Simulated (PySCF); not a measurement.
An unknown gives this computed stick spectrum. Computed with PySCF 2.14.0, density-fitted response routines, TDDFT PBE0/def2-SVPD, vertical, gas phase, core orbitals frozen in the response. Geometries: GFN2-xTB, one conformer each.

| state | E (eV) | f | main configurations (H = HOMO, L = LUMO) |
| --- | --- | --- | --- |
| S1 | 2.83 | 0.0001 | H→L (99%) |
| S2 | 4.46 | 0.054 | H-1→L (56%), H→L+1 (38%) |
| S3 | 4.65 | 0.070 | H→L+1 (58%), H-1→L (33%) |
| S4 | 5.11 | 0.027 | H→L+2 (82%) |
| S5 | 5.15 | 0.0092 | H-1→L+1 (82%), H-2→L (8%) |
| S6 | 5.18 | 0.0052 | H-2→L (74%), H-1→L+1 (12%) |
| S7 | 5.51 | 0.019 | H-3→L (94%) |
| S8 | 5.76 | 0.0025 | H-1→L+2 (92%) |

**Question.** Which candidate is it?
A. `FC1=CC=C[Si@]1(F)Cl`
B. `[Si@@H](Cl)(C#C)SC(=S)C`
C. `C=CO[SiH](CCl)CCl`
D. `C=CCO[Si@H](Cl)CCl`

**Answer.** B. Its S1, at 2.83 eV, is the lowest among the candidates; the nearest of the others has S1 at 3.72 eV. S1 is HOMO→LUMO (99%). S1 has the pattern of n→π* at C=S. At the same level the other candidates give, for their lowest levels:
- `C=CO[SiH](CCl)CCl`: 6.13 eV (f 0.021); 6.50 eV (f 0.004); 6.67 eV (f 0.033); 6.71 eV (f 0.085); 6.86 eV (f 0.060); T1 4.39 eV; HOMO -7.36, LUMO -0.18 eV
- `C=CCO[Si@H](Cl)CCl`: 6.50 eV (f 0.027); 6.92 eV (f 0.051); 6.99 eV (f 0.009); 7.14 eV (f 0.002); 7.31 eV (f 0.004); T1 4.44 eV; HOMO -7.81, LUMO -0.14 eV
- `FC1=CC=C[Si@]1(F)Cl`: 3.72 eV (f 0.037); 4.95 eV (f 0.001); 5.90 eV (f 0.000); 6.46 eV (f 0.046); 6.64 eV (f 0.012); T1 2.18 eV; HOMO -7.05, LUMO -2.36 eV

Conformer computed: `[CH:1]#[C:2][Si@@H:3]([Cl:4])[S:5][C:6]([CH3:7])=[S:8]`: C2–Si3–S5–C6 67°, Si3–S5–C6–C7 180°.
Triplets come from the Tamm–Dancoff approximation.

Time and hardware: 4 timed runs behind this (TDDFT PBE0/def2-SVPD; inputs of 11 to 16 atoms) needed 26 s to 1.8 min of wall time each, on one thread of Arm Neoverse N1 or Arm Neoverse V1. The hosts were shared, so the times are rough.
